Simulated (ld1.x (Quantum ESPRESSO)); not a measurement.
## Logarithmic derivatives: zirconium, ultrasoft

ld1.x (Quantum ESPRESSO) 7.5 input, shortened:

```
&input
   title='Zr', zed=40., rel=1, dft='PZ', iswitch=3,
   config='[Kr] 4d2 5s2 5p0'
 /
 &inputp
   pseudotype=3, tm=.true., lloc=-1, rcloc=2.90,
   nlcc=.false.,
   which_augfun='PSQ', rmatch_augfun_nc=.true.
 /
6
5S  1  0   2.00   0.00  3.00  3.25  0.0
5S  1  0   0.00   2.15  3.00  3.25  0.0
4P  2  1   6.00   0.00  2.20  2.75  0.0
5P  3  1   0.00   0.00  2.20  2.75  0.0
4D  3  2   2.00   0.00  1.85  2.35  0.0
4D  3  2   0.00   0.05  1.85  2.35  0.0
 &test
   configts(1)='4p6 4d2 5s2 5p0'
 /
```

The phase is arctan(r·u′/u) with u = r·R(r), unwrapped; energies in Ry, scanned from -4 to 5 Ry. A pole is an energy at which the radial function vanishes at the test radius. The pseudo phase is shifted by a multiple of π to meet the all-electron one at the reference energy, and phase errors are pseudo minus all-electron; the curves can meet again beyond the range given. Levels narrower than the energy grid can be missing from the lists of poles.

```
channel  radius (bohr)  reference energy (Ry)  poles, all-electron  poles, pseudo  unbroken range about the reference energy with phases within 0.05 rad  phase error 1 Ry above the reference energy (rad)
      s           3.55                  -0.34                 0.68           0.68                                                            -4.0 to 2.6                                             -0.000
      p           3.55                  -0.11          -2.37, 1.44    -2.37, 1.38                                                              below 2.3                                             -0.006
      d           3.55                  -0.27          -0.07, 2.96    -0.07, 2.96                                                              below 4.9                                             -0.000
```

Phases in the s channel:

| E (Ry) | all-electron | pseudo |
| --- | --- | --- |
| -4.00 | 1.507 | 1.417 |
| -3.76 | 1.415 | 1.411 |
| -3.52 | 1.407 | 1.405 |
| -3.28 | 1.399 | 1.397 |
| -3.04 | 1.390 | 1.389 |
| -2.80 | 1.379 | 1.378 |
| -2.56 | 1.367 | 1.366 |
| -2.32 | 1.353 | 1.352 |
| -2.08 | 1.334 | 1.334 |
| -1.84 | 1.311 | 1.310 |
| -1.60 | 1.279 | 1.279 |
| -1.36 | 1.234 | 1.233 |
| -1.12 | 1.161 | 1.161 |
| -0.88 | 1.028 | 1.027 |
| -0.64 | 0.710 | 0.709 |
| -0.40 | -0.178 | -0.178 |
| -0.16 | -1.029 | -1.029 |
| 0.08 | -1.332 | -1.332 |
| 0.32 | -1.465 | -1.465 |
| 0.56 | -1.542 | -1.542 |
| 0.80 | -1.597 | -1.597 |
| 1.04 | -1.641 | -1.641 |
| 1.28 | -1.683 | -1.683 |
| 1.52 | -1.728 | -1.728 |
| 1.76 | -1.782 | -1.783 |
| 2.00 | -1.858 | -1.858 |
| 2.24 | -1.983 | -1.983 |
| 2.48 | -2.240 | -2.242 |
| 2.72 | -2.895 | -2.900 |
| 2.96 | -3.816 | -3.830 |
| 3.20 | -4.237 | -4.247 |
| 3.44 | -4.412 | -4.420 |
| 3.68 | -4.504 | -4.512 |
| 3.92 | -4.562 | -4.570 |
| 4.16 | -4.602 | -4.610 |
| 4.40 | -4.632 | -4.640 |
| 4.64 | -4.655 | -4.665 |
| 4.88 | -4.675 | -4.686 |

The calculation behind this took 1.4 s of wall time on one thread (processor not recorded).
